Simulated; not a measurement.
Task: U2.5+, configuration [Rn] 5f1.5 6d2 (fractional occupations, a model configuration). All-electron calculation, scalar-relativistic Kohn-Sham, BLYP, spin-unpolarised, spherical densities, point nucleus. Program: a radial shooting solver on a logarithmic mesh with Libxc functionals. Some entries of the table are withheld. Estimate them.

orbital,occ.,eigenvalue (hartree),<1/r> (bohr^-1)
1s,2,-4268.269,(1)
2s,2,-798.8124,28.98
2p,6,-663.3247,24.15
3s,2,-202.3860,10.68
3p,6,-164.7992,9.319
3d,10,-132.3096,8.647
4s,2,-52.26371,4.657
4p,6,-39.99293,4.093
4d,10,-27.68327,3.697
4f,14,-14.63649,3.353
5s,2,-12.33421,2.100
5p,6,-8.53615,1.812
5d,10,-4.54233,1.506
6s,2,-2.57725,0.9150
6p,6,-1.62336,0.7396
5f,1.5,-0.95251,0.9823
6d,2,-0.73433,(2)

Result: 
(1) 1s <1/r> (bohr^-1): 123.1
(2) 6d <1/r> (bohr^-1): 0.5026

Run time: the calculation behind this took 0.2 s of wall time on one thread of Arm Neoverse V2. The host was shared with other jobs, which can slow a run.
